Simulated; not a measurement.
Initial-state core-level shifts of neutral hassium when its valence configuration changes from [Rn] 5f14 6d6 7s2. All-electron calculation, scalar-relativistic Kohn-Sham, r2SCAN, spin-unpolarised, spherical densities, finite nucleus; meta-GGA in the generalised Kohn-Sham scheme; Fermi nuclear charge, rms radius 5.97 fm (estimated from 0.836 A^(1/3) + 0.57 fm). Program: a radial shooting solver on a logarithmic mesh with Libxc functionals. Shifts are changes of the shell-averaged eigenvalues in eV (positive: less bound); the change of the density at the nucleus, which sets a Mossbauer isomer shift, is in e/bohr^3, on a base of 2.82e+07.

valence                    2p       4p       5p       5d  density at nucleus
5f13.5 6d6.5 7s2       -3.906   -4.105   -3.690   -3.424                +299
5f13 6d7 7s2           -7.861   -8.259   -7.399   -6.859                +599
5f14 6d5.5 7s2 7p0.5   -2.016   -2.007   -2.005   -2.008                +114
5f12 6d8 7s2          -15.915  -16.713  -14.873  -13.760               +1207
5f14 6d6 7s1 7p1       -2.281   -2.293   -2.298   -2.289                -958
5f13 6d6 7s2 7p1      -12.059  -12.433  -11.560  -11.026                +841
5f14 6d6 7s1.5 7p0.5   -1.198   -1.204   -1.207   -1.203                -462
5f13.5 6d8.5           -0.914   -1.158   -0.756   -0.462               -1827
5f14 6d7 7s1           +1.490   +1.467   +1.461   +1.476               -1074

Time and hardware: 10 timed runs behind this took 0.2 to 0.22 s of wall time each (median 0.21 s), on one thread (processor not recorded).
